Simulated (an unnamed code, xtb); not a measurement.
# CH9BGeSi: 4 structures ranked

4 gas-phase structures of CH9BGeSi, from a drawn sample of its isomers (lower ones may exist). Each was relaxed with GFN2-xTB; where two conformers were screened, the lower at r2SCAN-D4/def2-SVP is listed:

A. `B[SiH2][GeH2][CH3]`, a singlet
B. `[BH2][Ge@@H]([CH3])[SiH3]`, a singlet
C. `B[Si@@H](C)[GeH3]`, a singlet
D. `[BH2][GeH2][SiH2]C`, a singlet

Question: Which do you expect lowest at r2SCAN-D4/def2-SVP, and how would the others follow?

Answer: Calculated order at r2SCAN-D4/def2-SVP: D (0.0), C (12.2), B (16.0), A (18.7) kJ/mol. Less than 1 kcal/mol parts C and B; B and A, so the order within those pairs means little.

Energies above the lowest of each column, in kJ/mol; the last columns are at B3LYP/def2-SVP geometries:

| structure | GFN2-xTB | HF/STO-3G | r2SCAN-D4/def2-SVP | B3LYP/def2-SVP | CCSD(T)/def2-SVP + ΔMP2/def2-TZVPP |
| --- | --- | --- | --- | --- | --- |
| D | 1.0 | 0.0 | 0.0 | 0.0 | 0.0 |
| C | 26.0 | 18.3 | 12.2 | 8.7 | 12.1 |
| B | 0.0 | 15.0 | 16.0 | 15.4 | 11.2 |
| A | 18.1 | 27.8 | 18.7 | 17.4 | 18.6 |

Every level run on D puts it lowest or level with the lowest. CCSD(T)/def2-SVP + ΔMP2/def2-TZVPP orders those it was run on as D (0.0), B (11.2), C (12.1), A (18.6) kJ/mol. Less than 1 kcal/mol parts B and C, so the order within that pair means little. Flexible structures stand in one conformer each, not always the lowest. ΔMP2 is the change of the MP2 energy from the smaller to the larger basis.

Over these structures GFN2-xTB departs from r2SCAN-D4/def2-SVP by 7.9 kJ/mol on average once a common shift is removed. The r2SCAN-D4/def2-SVP energy: about 2.2 s on a shared host (unnamed code).

Hardware for the timed run behind this: 2 threads of Intel Xeon Platinum 8259CL (Skylake/Cascade Lake). The machine was shared, and the unnamed code was a development build.
